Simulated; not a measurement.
Reaction (formal exchange of groups at a Te–B bond): `CSB[TeH]` + `C=[Se]` → `[Se]=C[TeH]` + `BSC`

Computed with an electronic-structure code on PBE0-D4/def2-TZVP structures; ΔE is electronic, products minus reactants. CCSD(T)/CBS adds triple-zeta CCSD(T) − MP2 to the extrapolated MP2 energy (def2 sets, frozen cores). DFT in def2-TZVPP. HSE06 is defined as in plane-wave codes. def2 core potentials past Kr. For Se, Te outer-core shells are correlated without core-valence functions, which leaves a few kJ/mol of doubt a bond. Scalar relativity is left out up to krypton. One conformer a species, not always the lowest.

```json
{"level": "r2SCAN-D4", "ΔE (kJ/mol)": "52.4"}
{"level": "ωB97M-V", "ΔE (kJ/mol)": "63.5"}
{"level": "HSE06", "ΔE (kJ/mol)": "58.3"}
{"level": "BHLYP", "ΔE (kJ/mol)": "60.7"}
```

Question: What does CCSD(T)/CBS give? (Best estimate.)

Answer: Computed: +64.4 kJ/mol. The listed levels differ from it by -12.0, -0.9, -6.1, -3.7 kJ/mol.

Question: What do rigid-rotor, harmonic-oscillator terms from PBE0-D4/def2-TZVP frequencies (298.15 K, 1 bar) make of the CCSD(T)/CBS value? (Best estimate.)

Answer: The calculation gave: ΔZPE = -2.7 kJ/mol, ΔH = +60.3 kJ/mol, ΔS = 1 J/(mol·K), ΔG = +59.9 kJ/mol.

Largest T1 diagnostic among the species: 0.015.

From r2SCAN to r2SCAN0 (25 % exact exchange), in def2-TZVPP and without D4, ΔE moves by +8.1 kJ/mol. Leaving LDA and LC-ωPBE aside and taking each functional with its dispersion term where it has one, the values, not all of them listed here, spread over 20.0 kJ/mol, from BLYP-D4 to PBE-QIDH.

CCSD(T)/CBS has its own doubt, a few kJ/mol and more with outer-core shells, so smaller differences from it don't rank the levels.

Wall times of runs on species here (4 to 9 atoms): BLYP-D4/def2-TZVPP single point (4 runs), 0.45 to 1.6 s each; r2SCAN-D4/def2-TZVPP single point (4 runs), 1.2 to 4.4 s each; wB97M-V/def2-TZVPP single point (4 runs), 2 to 9.5 s each; PBE0-D4/def2-TZVP vibrational analysis (4 runs), 11 to 64 s each. They ran on 2 to 4 threads of various Arm Neoverse and Intel Xeon processors (where recorded). Some hosts were shared with other jobs. The program was a development build.
